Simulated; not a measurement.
The numbers below are computed, except where a source is named.
All-electron atom: Sn29+ in [Ar] 3d3.

Code: a radial shooting solver on a logarithmic mesh with Libxc functionals. Model: Dirac Kohn-Sham, exchange-only LDA, spin-unpolarised, spherical densities, point nucleus; open shells fill j = l - 1/2 first.

Energy parts (Ry):
part                    energy
total             -11215.90643
kinetic            11871.53289
electron-nucleus  -25106.70474
Hartree             2243.67694
exchange            -224.41153

Orbitals (lengths in bohr, moments of r in powers of bohr):
| orbital | occ. | eigenvalue (Ry) | <r^4> | small-component weight |
|---|---|---|---|---|
| 1s1/2 | 2 | -2225.914 | 3.416e-06 | 3.37e-02 |
| 2s1/2 | 2 | -416.8476 | 0.0005722 | 7.21e-03 |
| 2p1/2 | 2 | -396.5091 | 0.0003670 | 7.22e-03 |
| 2p3/2 | 4 | -379.4038 | 0.0004293 | 6.90e-03 |
| 3s1/2 | 2 | -144.0574 | 0.01927 | 2.44e-03 |
| 3p1/2 | 2 | -136.2968 | 0.01748 | 2.39e-03 |
| 3p3/2 | 4 | -132.5238 | 0.01944 | 2.31e-03 |
| 3d3/2 | 3 | -120.0245 | 0.01338 | 2.20e-03 |
| 3d5/2 | 0 | -119.1758 | 0.01381 | 2.18e-03 |

The highest occupied level is 3d3/2 at -1633.0 eV. The density falls to 0.001 e/bohr^3 at r = 0.93 bohr. Summed over all electrons, <r^2> = 1.283 bohr^2, which gives a Langevin (diamagnetic) susceptibility term of -1.02 x 10^-6 cm^3/mol.

Run on one thread of a shared host, so times are rough (Arm Neoverse N1): 0.1 s of CPU time, 0.1 s wall, 14 iterations on 2476 mesh points.
